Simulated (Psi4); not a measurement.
ClO, charge +1, triplet, geometry from GFN2-xTB (a state made from the parent by changing its charge; the spin is typed, not shown lowest). Base run: PBE0/aug-cc-pVTZ in Psi4 1.11.

Input for Psi4:
```
memory 2 GB

molecule {
1 3
Cl   -0.00000000   -0.00000000   -0.46314092
O     0.00000000    0.00000000    0.98417445
}

set {
  basis aug-cc-pvtz
  reference uks
}

energy('pbe0')
print_variables()
```

The base run was repeated with changes; each row names its change, and settings that it needs were set with it.

```
change                                                   ΔE vs base (mEh)  basis functions  orbitals kept  SCF cycles
-------------------------------------------------------  ----------------  ---------------  -------------  ----------
base                                                                0.000               96             96           9
s_tolerance = 1e-6 (with s_orthogonalization canonical)             0.000               96             96           9
s_tolerance = 1e-2 (with s_orthogonalization canonical)            46.749               96             91           9
s_tolerance = 1e-4 (with s_orthogonalization canonical)             0.000               96             96           9
s_tolerance = 1e-5 (with s_orthogonalization canonical)             0.000               96             96           9
s_tolerance = 1e-3 (with s_orthogonalization canonical)             0.332               96             95           9
puream = off                                                       -2.197              114            114           9
s_orthogonalization = partialcholesky                               0.000               96             96           9
s_orthogonalization = symmetric                                     0.000               96             96           9
```

Open shells are given as the SCF converged; they aren't shown to be the lowest states, and a large step between rows can be another state.
